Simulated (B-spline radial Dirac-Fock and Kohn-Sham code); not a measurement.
Photoelectron lines of Pu³⁺ at 5330 eV

System: Pu³⁺ in the configuration 1s2 2s2 2p6 3s2 3p6 3d10 4s2 4p6 4d10 4f14 5s2 5p6 5d10 5f5 6s2 6p6.

Input file task.json (cfg lists n, l and occupation; rrms is the nuclear radius in fm):

```json
{"items": [{
  "Z": 94,
  "q": 3,
  "cfg": [[1, 0, 2], [2, 0, 2], [2, 1, 6], [3, 0, 2], [3, 1, 6], [3, 2, 10], [4, 0, 2], [4, 1, 6], [4, 2, 10], [4, 3, 14], [5, 0, 2], [5, 1, 6], [5, 2, 10], [5, 3, 5], [6, 0, 2], [6, 1, 6]],
  "A": 244,
  "rrms": 5.8948,
  "do": ["binding", "quiet", "photo", "scan"],
  "hv": [40.81, 60, 73.0, 185.0, 600, 2000, 2984.4, 5330.0, 5414.7, 17479.3, 26300.0, 35100.0, 40000, 42600.0, 53300.0, 97600.0]
}]}
```

Command: `python xray_run.py task.json out`

Model: the independent-particle Dirac-Slater model, thresholds from Dirac-Fock. Program: a B-spline atomic structure program. The asymmetry parameter β is from the dipole term alone. Kinetic energies are from the vacuum level. Open shells are spread statistically over j, without multiplet splitting.

```
subshell  electrons  binding (eV)  kinetic (eV)  σ (kb)     β
   3p3/2          4        4607.0         723.0    53.2  1.06
   3d3/2          4        4007.2        1322.8    78.3  0.93
   3d5/2          6        3812.5        1517.5     105  1.09
      4s          2        1599.8        3730.2    4.93  1.75
   4p1/2          2        1425.4        3904.6    6.41  1.66
   4p3/2          4        1163.8        4166.2    14.6  1.66
   4d3/2          4         886.3        4443.7    14.3  1.40
   4d5/2          6         838.5        4491.5    19.1  1.36
   4f5/2          6         471.5        4858.5    5.60  1.02
   4f7/2          8         459.2        4870.8    6.86  0.99
      5s          2         390.2        4939.8    1.40  1.77
   5p1/2          2         319.4        5010.6    1.67  1.72
   5p3/2          4         256.8        5073.2    3.56  1.72
   5d3/2          4         150.0        5180.0    2.78  1.44
   5d5/2          6         140.6        5189.4    3.67  1.38
   5f5/2       2.14         33.10        5296.9   0.213  1.02
   5f7/2       2.86         32.04        5298.0   0.255  0.99
      6s          2         83.97        5246.0   0.297  1.78
   6p1/2          2         60.90        5269.1   0.306  1.73
   6p3/2          4         49.77        5280.2   0.607  1.73
```

Branching ratios of the spin-orbit partners (statistical value in brackets): 3d 1.34 (1.50), 4p 2.27 (2.00), 4d 1.34 (1.50), 4f 1.22 (1.33), 5p 2.13 (2.00), 5d 1.32 (1.50), 5f 1.20 (1.33), 6p 1.99 (2.00).

Values without a named source are computed, but for edge energies of neutral atoms, which are taken from tables.
